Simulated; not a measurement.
Reactions of CH5ClOSi2 (`O=C[SiH]([SiH3])Cl`).

Program: an electronic-structure code. Geometries: PBE0-D4/def2-TZVP. ΔE: electronic, gas phase. CCSD(T)/CBS adds triple-zeta CCSD(T) − MP2 to the extrapolated MP2 energy (def2 sets, frozen cores). This one scheme is used for every species. DFT in def2-TZVPP. B3LYP here is the variant with VWN-RPA as its local correlation; programs differ in this. For Br outer-core shells are correlated without core-valence functions, which leaves a few kJ/mol of doubt a bond. Scalar relativity is left out up to krypton. One conformer a species, not always the lowest.

| reaction | CCSD(T)/CBS(def2) (eV) |
| --- | --- |
| `O=C[SiH]([SiH3])Cl` + `FC(Cl)Br` → `FC([SiH3])(Cl)Br` + `O=C[SiH2]Cl` | 0.17 |
| `O=C[SiH]([SiH3])Cl` + `OB(O)S` → `O=COB(O)S` + `[SiH3][SiH2]Cl` | -0.38 |
| `O=C[SiH]([SiH3])Cl` + `NC(O)(F)F` → `NC(F)(F)O[SiH3]` + `O=C[SiH2]Cl` | ? |
| `O=C[SiH]([SiH3])Cl` + `OB(Cl)CF` → `FCB(Cl)O[SiH3]` + `O=C[SiH2]Cl` | ? |
| `O=C[SiH]([SiH3])Cl` + `SC1CO1` → `[SiH3]SC1CO1` + `O=C[SiH2]Cl` | -0.56 |
| `O=C[SiH]([SiH3])Cl` + `CNC` → `CN(C)[SiH]([SiH3])Cl` + `C=O` | -0.85 |
| `O=C[SiH]([SiH3])Cl` + `C#CO` → `C#COC=O` + `[SiH3][SiH2]Cl` | -0.26 |
| `O=C[SiH]([SiH3])Cl` + `[CH2]1[NH][AlH]1` → `[SiH3][N]1[CH2][AlH]1` + `O=C[SiH2]Cl` | -0.69 |
| `O=C[SiH]([SiH3])Cl` + `O[SiH2]N[SiH3]` → `O[SiH2]N[SiH2][SiH3]` + `O=C[SiH2]Cl` | 0.05 |
| `O=C[SiH]([SiH3])Cl` + `BO` → `BO[SiH]([SiH3])Cl` + `C=O` | ? |

(1) Fill in the missing values. (An estimate is asked.)

Largest T1 diagnostic: 0.016, for `C#COC=O`.

## Answers

(1) Computed: `O=C[SiH]([SiH3])Cl` + `NC(O)(F)F` → `NC(F)(F)O[SiH3]` + `O=C[SiH2]Cl`: -0.83 eV; `O=C[SiH]([SiH3])Cl` + `OB(Cl)CF` → `FCB(Cl)O[SiH3]` + `O=C[SiH2]Cl`: -0.99 eV; `O=C[SiH]([SiH3])Cl` + `BO` → `BO[SiH]([SiH3])Cl` + `C=O`: -1.07 eV.

Wall times of runs on species here (4 to 16 atoms): PBE0-D4/def2-TZVPP single point (24 runs), 0.35 to 10 s each on 2 to 8 threads, plus one NVIDIA H100 GPU for one of the runs; PBE0-D4/def2-TZVP vibrational analysis (15 runs), 4 s to 9.1 min each on 2 to 8 threads. They ran on various AMD EPYC and Arm Neoverse processors (where recorded). Some hosts and some GPUs were shared, and the program was a development build.
